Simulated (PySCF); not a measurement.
## One molecule, a ladder of functionals, a line

Molecule: `[SiH2]([SiH2]C#N)C#N`, C2H4N2Si2.

Atom-mapped SMILES (the numbers label the heavy atoms): `[N:1]#[C:2][SiH2:3][SiH2:4][C:5]#[N:6]`. Hydrogens are named by the atom that carries them.

GIAO shieldings (ppm, equivalent atoms averaged) in PySCF 2.14 on the PBE0-D3(BJ)/def2-SVP geometry, basis pcSseg-2, gas phase, non-relativistic:

```csv
functional,exact exchange (%),σ(N1/N6)
BLYP,0,-118.5
BP86,0,-117.0
PBE,0,-118.3
B3LYP,20,-121.2
mPW1PW91,25,-121.9
BHandHLYP,50,-124.2
HF,100,-127.0
```

Task: Fit each shielding as a line in the percentage of exact exchange.

Result: σ(N1/N6) = -118.6 − 0.09 x (rms 0.9 ppm). The functionals also differ in their semilocal parts, which the line can't hold; Hartree–Fock has no correlation at all.

Task: What does the line predict for PBE0 (25 %), and what does the run give?

Result: σ(N1/N6): -120.8 predicted, -121.0 computed ppm.

Cost: 8 timed runs behind this (inputs of 10 atoms) needed 36 to 63 s of wall time each (median 48 s), on one thread of Arm Neoverse V1 (where recorded). Some hosts were shared with other jobs, which can slow a run.
